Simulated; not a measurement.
All-electron atom: neutral moscovium in [Rn] 5f14 6d10 7s2 7p3 (a chosen configuration; the ground configuration is not known).

Method: Dirac Kohn-Sham, PW91, spin-unpolarised, spherical densities, finite nucleus; open shells are shared between the two j in proportion to 2j + 1; Fermi nuclear charge, rms radius 6.1 fm (estimated from 0.836 A^(1/3) + 0.57 fm); computed with a radial shooting solver on a logarithmic mesh with Libxc functionals.

Energy parts (eV):
part                       energy
total                 -1387322.07
kinetic                2045315.73
electron-nucleus      -3901518.63
Hartree                 489193.48
exchange-correlation    -20312.65

Orbitals (lengths in bohr, moments of r in powers of bohr):
| orbital | occ. | eigenvalue (eV) | <r^4> | <1/r> | <r^2> | <r> |
|---|---|---|---|---|---|---|
| 1s1/2 | 2 | -205905.2 | 5.250e-08 | 199.5 | 0.0001280 | 0.009320 |
| 2s1/2 | 2 | -42402.10 | 6.153e-06 | 54.06 | 0.001805 | 0.03817 |
| 2p1/2 | 2 | -41462.02 | 3.119e-06 | 55.28 | 0.001140 | 0.02927 |
| 2p3/2 | 4 | -28811.08 | 0.00001038 | 29.69 | 0.002288 | 0.04324 |
| 3s1/2 | 2 | -11436.13 | 0.0002238 | 18.75 | 0.01203 | 0.1017 |
| 3p1/2 | 2 | -10945.53 | 0.0001777 | 18.94 | 0.01041 | 0.09356 |
| 3p3/2 | 4 | -7872.520 | 0.0004215 | 12.14 | 0.01638 | 0.1185 |
| 3d3/2 | 4 | -7074.529 | 0.0002518 | 12.04 | 0.01195 | 0.1008 |
| 3d5/2 | 6 | -6568.600 | 0.0003113 | 11.10 | 0.01344 | 0.1074 |
| 4s1/2 | 2 | -3313.851 | 0.004190 | 7.932 | 0.05408 | 0.2183 |
| 4p1/2 | 2 | -3066.494 | 0.003982 | 7.900 | 0.05209 | 0.2133 |
| 4p3/2 | 4 | -2183.190 | 0.008321 | 5.597 | 0.07592 | 0.2583 |
| 4d3/2 | 4 | -1792.647 | 0.007795 | 5.429 | 0.07169 | 0.2494 |
| 4d5/2 | 6 | -1654.470 | 0.009256 | 5.090 | 0.07834 | 0.2611 |
| 4f5/2 | 6 | -1143.041 | 0.007403 | 4.881 | 0.06643 | 0.2401 |
| 4f7/2 | 8 | -1102.028 | 0.008015 | 4.755 | 0.06932 | 0.2455 |
| 5s1/2 | 2 | -885.7058 | 0.05950 | 3.666 | 0.2072 | 0.4301 |
| 5p1/2 | 2 | -772.4699 | 0.06391 | 3.578 | 0.2132 | 0.4353 |
| 5p3/2 | 4 | -514.6214 | 0.1315 | 2.686 | 0.3062 | 0.5223 |
| 5d3/2 | 4 | -348.2108 | 0.1694 | 2.487 | 0.3412 | 0.5488 |
| 5d5/2 | 6 | -312.4396 | 0.2024 | 2.347 | 0.3729 | 0.5740 |
| 6s1/2 | 2 | -174.2424 | 0.9654 | 1.653 | 0.8331 | 0.8650 |
| 6p1/2 | 2 | -131.6065 | 1.239 | 1.547 | 0.9349 | 0.9146 |
| 5f5/2 | 6 | -114.4065 | 0.3885 | 1.997 | 0.4891 | 0.6501 |
| 5f7/2 | 8 | -106.4675 | 0.4276 | 1.945 | 0.5124 | 0.6654 |
| 6p3/2 | 4 | -74.1490 | 3.002 | 1.165 | 1.445 | 1.137 |
| 6d3/2 | 4 | -24.2790 | 8.494 | 0.9187 | 2.300 | 1.419 |
| 6d5/2 | 6 | -19.3484 | 11.54 | 0.8515 | 2.654 | 1.522 |
| 7s1/2 | 2 | -18.1350 | 34.77 | 0.6305 | 4.806 | 2.068 |
| 7p1/2 | 1 | -8.5800 | 83.57 | 0.5164 | 7.151 | 2.501 |
| 7p3/2 | 2 | -3.3450 | 412.0 | 0.3479 | 15.28 | 3.624 |

The highest occupied level is 7p3/2 at -3.345 eV. The density falls to 0.001 e/bohr^3 at r = 4.91 bohr.

Run time: the run behind this took 0.25 s (wall time) on one thread (processor not recorded).
